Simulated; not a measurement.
The oganesson ion Og28+, 90 electrons, occupied as [Rn] 6d2 7s2 (not the ground configuration). Method: scalar-relativistic Kohn-Sham, r2SCAN, spin-polarised, spherical densities, finite nucleus; open shells are filled with parallel spins first (spin-orbit coupling, left out, can overturn this in heavy ions); meta-GGA in the generalised Kohn-Sham scheme; Fermi nuclear charge, rms radius 6.14 fm (estimated from 0.836 A^(1/3) + 0.57 fm); computed with a radial shooting solver on a logarithmic mesh with Libxc functionals.

Normalised radial functions P(r) = r R(r), r in bohr:

r          6s down    7s up  7s down
0.0008769   0.2226   0.1502   0.1482
0.001179    0.2461   0.1660   0.1638
0.001572    0.2650   0.1788   0.1764
0.002097    0.2762   0.1863   0.1838
0.002797    0.2741   0.1849   0.1824
0.003731    0.2520   0.1699   0.1676
0.004976    0.2018   0.1360   0.1342
0.00669     0.1137   0.0765   0.0755
0.008923   -0.0093  -0.0065  -0.0064
0.0119     -0.1582  -0.1070  -0.1056
0.01587    -0.3007  -0.2030  -0.2003
0.02117    -0.3773  -0.2543  -0.2509
0.02824    -0.3134  -0.2104  -0.2076
0.03766    -0.0660  -0.0427  -0.0421
0.05063     0.3026   0.2059   0.2032
0.06753     0.5216   0.3507   0.3460
0.09007     0.3054   0.1984   0.1957
0.1201     -0.3130  -0.2215  -0.2186
0.1602     -0.7058  -0.4685  -0.4622
0.2137     -0.1962  -0.0883  -0.0870
0.2873      0.7937   0.5564   0.5489
0.3832      0.7396   0.3595   0.3540
0.5111     -0.5834  -0.5889  -0.5812
0.6817     -1.5080  -0.6405  -0.6289
0.9093     -1.0879   0.6005   0.5992
1.213      -0.3373   1.2258   1.2278
1.63       -0.0398   0.6081   0.6152
2.175      -0.0017   0.1032   0.1054
2.9        0.0000   0.0051   0.0052
3.869      0.0000   0.0001   0.0001

6s down: eigenvalue -894.54 eV, 5 radial nodes at r = 0.00875, 0.0398, 0.105, 0.226, 0.457 bohr, <r> = 0.705 bohr, 90 % of the charge inside 0.972 bohr. 7s up: eigenvalue -524.86 eV, 6 radial nodes at r = 0.00874, 0.0397, 0.104, 0.222, 0.429, 0.801 bohr, <r> = 1.13 bohr, 90 % of the charge inside 1.55 bohr. 7s down: eigenvalue -523.23 eV, 6 radial nodes at r = 0.00874, 0.0397, 0.104, 0.222, 0.429, 0.801 bohr, <r> = 1.14 bohr, 90 % of the charge inside 1.55 bohr.

Timing: the calculation behind this needed 0.44 s of wall time on one thread (processor not recorded).
